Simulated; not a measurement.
Reaction (redistribution): `C=N[SiH](O)F` + `O[BH][GaH2]` → `C=N[SiH](O)[GaH2]` + `OBF`

Computed with an electronic-structure code on PBE0-D4/def2-TZVP structures; ΔE is electronic, products minus reactants. CCSD(T)/CBS adds triple-zeta CCSD(T) − MP2 to the extrapolated MP2 energy (def2 sets, frozen cores). This one scheme is used for every species. DFT in def2-TZVPP. For Ga outer-core shells are correlated without core-valence functions, which leaves a few kJ/mol of doubt a bond. Scalar relativity is left out up to krypton. Each species was taken in one conformer, which may not be the lowest.

`C=N[SiH](O)F`:

Z-matrix (Å, degrees):
```
Si
N 1 1.724
F 1 1.596 2 112.0
O 1 1.626 2 108.6 3 -119.1
H 1 1.472 2 110.0 3 118.5
C 2 1.258 1 126.5 3 -6.8
H 4 0.958 1 117.1 2 -5.8
H 6 1.100 2 124.1 1 -0.0
H 6 1.096 2 120.3 1 180.0
```

`O[BH][GaH2]`:

Z-matrix (Å, degrees):
```
B
Ga 1 2.100
O 1 1.354 2 119.2
H 1 1.210 2 122.6 3 180.0
H 2 1.579 1 122.5 3 91.2
H 2 1.579 1 122.5 3 -91.3
H 3 0.962 1 113.8 2 180.0
```

`C=N[SiH](O)[GaH2]`:

Cartesian coordinates in Å:
```
C -0.390 1.996 0.481
N 0.192 1.052 1.071
Si 0.180 -0.636 0.620
O 1.733 -1.186 0.719
Ga -0.495 -1.178 -1.650
H -0.318 3.020 0.866
H -0.992 1.879 -0.434
H -0.688 -1.268 1.659
H 2.219 -0.949 1.513
H -0.930 -0.066 -2.682
H -0.511 -2.665 -2.163
```

`OBF`:

Z-matrix (Å, degrees):
```
B
O 1 1.344
F 1 1.332 2 120.3
H 1 1.192 2 120.1 3 -180.0
H 2 0.963 1 113.4 3 -0.0
```

```json
{"level": "revPBE-D4", "ΔE (kJ/mol)": "-31.1", "difference from CCSD(T)/CBS": "-14.6"}
{"level": "r2SCAN-D4", "ΔE (kJ/mol)": "-22.2", "difference from CCSD(T)/CBS": "-5.7"}
{"level": "B2PLYP", "ΔE (kJ/mol)": "-19.6", "difference from CCSD(T)/CBS": "-3.1"}
{"level": "PBE", "ΔE (kJ/mol)": "-29.0", "difference from CCSD(T)/CBS": "-12.5"}
{"level": "PBE0", "ΔE (kJ/mol)": "-25.9", "difference from CCSD(T)/CBS": "-9.4"}
{"level": "CAM-B3LYP", "ΔE (kJ/mol)": "-17.4", "difference from CCSD(T)/CBS": "-0.9"}
{"level": "MP2/def2-SVP", "ΔE (kJ/mol)": "-43.7", "difference from CCSD(T)/CBS": "-27.2"}
{"level": "CCSD(T)/def2-SVP", "ΔE (kJ/mol)": "-44.5", "difference from CCSD(T)/CBS": "-28.0"}
{"level": "MP2/def2-TZVPP", "ΔE (kJ/mol)": "-19.5", "difference from CCSD(T)/CBS": "-3.0"}
{"level": "MP2/CBS(def2)", "ΔE (kJ/mol)": "-15.9", "difference from CCSD(T)/CBS": "0.6"}
{"level": "CCSD(T)/CBS", "ΔE (kJ/mol)": "-16.5", "difference from CCSD(T)/CBS": "0"}
```

Largest T1 diagnostic among the species: 0.014.

From PBE to PBE0 (25 % exact exchange), in def2-TZVPP and without D4, ΔE moves by +3.2 kJ/mol. In def2-TZVPP, CCSD(T) changes the Hartree–Fock value by −5.4 kJ/mol (the triples alone add −1.9 kJ/mol) and MP2 changes it by −4.8 kJ/mol.

CCSD(T)/CBS has its own doubt, a few kJ/mol and more with outer-core shells, so smaller differences from it don't rank the levels.

Wall-clock times of runs on species here (5 to 11 atoms): revPBE-D4/def2-TZVPP single point (4 runs), 1.4 to 4.5 s each on 2 threads; PBE-D4/def2-TZVPP single point (4 runs), 2.1 to 6 s each on 2 threads; CCSD(T)/def2-SVP single point (4 runs), 1.2 to 12 s each on 2 threads, plus one NVIDIA H100 GPU for one of the runs; r2SCAN-D4/def2-TZVPP single point (4 runs), 3.2 to 8.5 s each on 2 threads; PBE0-D4/def2-TZVP relaxation (4 runs), 15 s to 6.6 min each on 2 threads, plus one NVIDIA H100 GPU for one of the runs; PBE0-D4/def2-TZVP vibrational analysis (4 runs), 33 s to 5.1 min each on 2 threads, plus one NVIDIA H100 GPU for one of the runs. They ran on various AMD EPYC and Intel Xeon processors (where recorded). Some hosts and some GPUs were shared, so the times are rough. The program was a development build.
